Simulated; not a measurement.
Question: Species: the rutherfordium ion Rf3+. Configuration: [Rn] 5f14 6d1 (not the ground configuration). Method: scalar-relativistic Kohn-Sham, SCAN, spin-polarised, spherical densities, finite nucleus; open shells are filled with parallel spins first (spin-orbit coupling, left out, can overturn this in heavy ions); meta-GGA in the generalised Kohn-Sham scheme; Fermi nuclear charge, rms radius 5.95 fm (estimated from 0.836 A^(1/3) + 0.57 fm); computed with a radial shooting solver on a logarithmic mesh with Libxc functionals. Some entries of the table are withheld. Estimate them.

| orbital | occ. | eigenvalue (eV) | <1/r> (bohr^-1) |
|---|---|---|---|
| 1s down | 1 | -157828.8 | 156.3 |
| 1s up | 1 | -157828.8 | 156.3 |
| 2s up | 1 | -31078.49 | 36.96 |
| 2s down | 1 | -31078.48 | 36.96 |
| 2p up | 3 | -24488.54 | 28.36 |
| 2p down | 3 | -24488.53 | 28.36 |
| 3s up | 1 | -8181.831 | 13.41 |
| 3s down | 1 | -8181.830 | 13.41 |
| 3p up | 3 | -6396.243 | 11.05 |
| 3p down | 3 | -6396.241 | 11.05 |
| 3d up | 5 | -5131.933 | 10.07 |
| 3d down | 5 | -5131.925 | 10.07 |
| 4s up | 1 | -2258.586 | 5.870 |
| 4s down | 1 | -2258.567 | 5.870 |
| 4p up | 3 | -1677.415 | 4.970 |
| 4p down | 3 | -1677.402 | 4.970 |
| 4d up | 5 | -1193.240 | 4.469 |
| 4d down | 5 | -1193.223 | 4.469 |
| 4f up | 7 | -717.8196 | 4.122 |
| 4f down | 7 | -717.8039 | 4.122 |
| 5s up | 1 | -555.8484 | 2.731 |
| 5s down | 1 | -555.7823 | 2.731 |
| 5p up | 3 | -368.0202 | 2.300 |
| 5p down | 3 | -367.9755 | 2.300 |
| 5d up | 5 | -198.4163 | 1.946 |
| 5d down | 5 | -198.3849 | 1.946 |
| 6s up | 1 | -103.1322 | (1) |
| 6s down | 1 | -102.8637 | (2) |
| 6p up | 3 | -60.0042 | 0.8853 |
| 6p down | 3 | -59.4618 | 0.8903 |
| 5f up | 7 | -44.1717 | 1.411 |
| 5f down | 7 | -44.0273 | 1.415 |
| 6d up | 1 | -26.0968 | 0.5896 |

Answer: 
(1) 6s up <1/r> (bohr^-1): 1.162
(2) 6s down <1/r> (bohr^-1): 1.164

The run behind this took 0.48 s of wall time on one thread of Arm Neoverse N1. The host was shared with other jobs.
